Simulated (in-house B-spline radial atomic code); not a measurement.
RPA and G0W0 for Md⁸⁺, [Rn] 5f7, highest spin, as one setting changes: the share of exact exchange in the PBE hybrid start. A dash marks a level of low quasi-particle weight. Computed with a B-spline radial code for spherical atoms: all electrons, scalar-relativistic (spin-free one-electron X2C), finite nucleus, each spin shell either full or empty, empty states to l = 9 with an (l + 1/2)⁻⁴ tail; G0W0 by contour deformation at full frequency.

Without the two-electron picture change, the correlation of inner shells comes somewhat too large for so heavy an element.

```tsv
share of exact exchange in the PBE hybrid start	mean-field level (eV)	G0W0 level (eV)	RPA correlation (Eh)
0	-134.10	-	-8.9217
0.1	-135.11	-	-8.8658
0.2	-135.99	6p down -142.47	-8.8129
0.3	-136.88	6p down -142.66	-8.7619
0.4	-137.77	6p down -142.74	-8.7125
0.5	-138.66	6p down -142.78	-8.6643
0.6	-139.54	6p down -142.80	-8.6173
0.7	-140.43	6p down -142.80	-8.5712
0.8	?	?	?
0.9	?	?	?
1	-143.10	6p down -142.79	-8.4386
```

(1) What belongs in the row for 0.8?

(2) What belongs in the row for 0.9?

(3) At what share of exact exchange does G0W0 leave the highest level unchanged?

Results:

(1) mean-field level (eV): -141.32; G0W0 level (eV): 6p down -142.80; RPA correlation (Eh): -8.5262.

(2) mean-field level (eV): -142.21; G0W0 level (eV): 6p down -142.80; RPA correlation (Eh): -8.482.

(3) Near 0.97, where the shift changes sign (-0.590 eV at 0.9, +0.307 eV at 1).

Timing: 6 timed runs behind this needed 10 to 11 s of wall time each (median 10 s), on one thread (processor not recorded).
